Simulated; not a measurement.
Born–Oppenheimer molecular dynamics of BF2H4N (8 atoms, charge 0, multiplicity 1). It starts at the highest image of a converged band. Of that band: The profile has 2 maxima (images 2, 4) with wells between them (image 3): this band takes more than one step, which may be the mechanism or a detour left from its start path. Neighbouring images differ by up to 1.4 eV, so the band resolves the path poorly. A vibrational analysis at the climbing image gives one clearly imaginary mode, 1322i cm⁻¹: a first-order saddle point.

Method: RKS PBE-D4/def2-SVPD.

```
ensemble                      : NVE (velocity Verlet)
time step                     : 0.5 fs
steps asked                   : 200
starting velocities drawn for : 300 K
seed                          : 3012
```

First frame:

```xyz
8
Properties=species:S:1:pos:R:3
B -0.032 0.255 0.242
N -0.014 0.058 1.785
H -0.811 -0.415 2.215
H 0.879 -0.172 2.223
F 1.174 0.054 -0.369
F -1.161 -0.223 -0.366
H -0.204 1.690 0.284
H -0.172 1.308 1.256
```

Task: What does the run give?

Result: All steps were run.

```
steps done                                               : 200
time covered                                             : 100 fs
mean temperature over the second half                    : 919 K
spread of the potential energy over the second half      : 17.9 meV per atom
mean potential energy of the second half above the start : -60.1 meV per atom
```

The conserved energy stayed within 0.42 meV per atom of its start (net change -0.023 meV per atom), so the integration is sound. The kinetic energy rose, since the run started high on the potential surface and went downhill. A run of 0.1 ps of so small a system gives no equilibrium averages. The orbitals stay closed-shell, which can raise the energy where a bond breaks towards radicals; this wasn't checked here.

Task: What happens to the structure?

Result: Between its relaxed ends the band would form B1–H7, N2–H8 and break H7–H8. These pairs go: B1–H7 1.45 → 1.20 Å, N2–H8 1.37 → 1.09 Å, H7–H8 1.04 → 2.00 Å. In the last frame they stand as after the step (other bonds may differ from the relaxed reactants and products). It ends as one piece, BF2H4N. Pairs count as bonded within 1.25 times the sum of covalent radii (0.12 Å more for H–H). Another seed would give other details.

Task: How do temperature and energy run in time?

Result: 
```
time (fs)  T (K)  potential energy less start (eV)  conserved less start (meV/atom)
        0    300                             0.000                             0.00
        5    109                             0.149                             0.11
       10    112                             0.147                             0.09
       15    150                             0.117                             0.10
       20    326                            -0.019                             0.14
       25    943                            -0.499                             0.02
       30   1488                            -0.921                             0.03
       35   1744                            -1.123                            -0.39
       40   1340                            -0.807                            -0.11
       45    941                            -0.500                            -0.32
       50    911                            -0.474                            -0.02
       55    695                            -0.308                            -0.22
       60    734                            -0.337                            -0.05
       65    832                            -0.414                            -0.15
       70    942                            -0.499                            -0.12
       75    977                            -0.525                            -0.08
       80    993                            -0.538                            -0.10
       85   1268                            -0.752                            -0.12
       90    869                            -0.442                            -0.11
       95   1262                            -0.747                            -0.17
      100    832                            -0.413                            -0.02
```

Run time: 2.7 min on 4 threads of Arm Neoverse V1, with other jobs on the host, peak memory 0.14 GiB.
